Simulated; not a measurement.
Loss of C2H6: C5H9NO → C3H3NO + C2H6

Species: C5H9NO `COC(C)(C)C#N`, singlet; C3H3NO `CC(=O)C#N`, singlet; C2H6 `CC`, singlet. 

Shapes, held fixed at every level: PBE0-D4/def2-TZVP. Flexible molecules stand in one conformer, not always the lowest. Programs: an electronic-structure code. The zero-point and thermal change to 298 K, harmonic and unscaled (PBE0-D4/def2-TZVP), is -10.5 kJ/mol.

**Question.** Estimate ΔH(298 K) of this reaction.

**Answer.** The highest level, CCSD(T)/CBS estimate, gives ΔH(298 K) = +18.4 kJ/mol; the levels span -6.0 to +21.6. They disagree on the sign: 7 of 8 are positive. The column of differences is taken from that level and isn't an error. No measured value is set beside it here. The CBS estimate extrapolates MP2 from def2-TZVPP and def2-QZVPP and adds CCSD(T) − MP2 in the triple-zeta set, cores frozen.

| level | kind | ΔH(298 K) (kJ/mol) | less CCSD(T)/CBS estimate |
| --- | --- | --- | --- |
| r2SCAN-D4/def2-TZVPP | meta-GGA | +10.2 | -8.2 |
| B3LYP-D4/def2-TZVPP | global hybrid | +1.2 | -17.2 |
| BHLYP-D4/def2-TZVPP | global hybrid | +17.3 | -1.1 |
| PBE0-D4/def2-TZVPP | global hybrid | +19.3 | +0.9 |
| wB97X-V/def2-TZVPP | range-separated hybrid | +21.6 | +3.2 |
| B2PLYP/def2-TZVPP | double hybrid | -6.0 | -24.4 |
| CCSD(T)/def2-TZVPP | coupled cluster or CI | +14.4 | -4.0 |
| CCSD(T)/CBS estimate | coupled cluster or CI | +18.4 | 0.0 |

Run times: 24 of the runs behind this (inputs of 8 to 16 atoms) took 0.65 s to 2.8 min of wall time each (median 3 s), on 2 threads of AMD EPYC 7R13 (where recorded), plus one NVIDIA H100 GPU for 10 of the runs. Some hosts and some GPUs were shared with other jobs. The program was a development build.
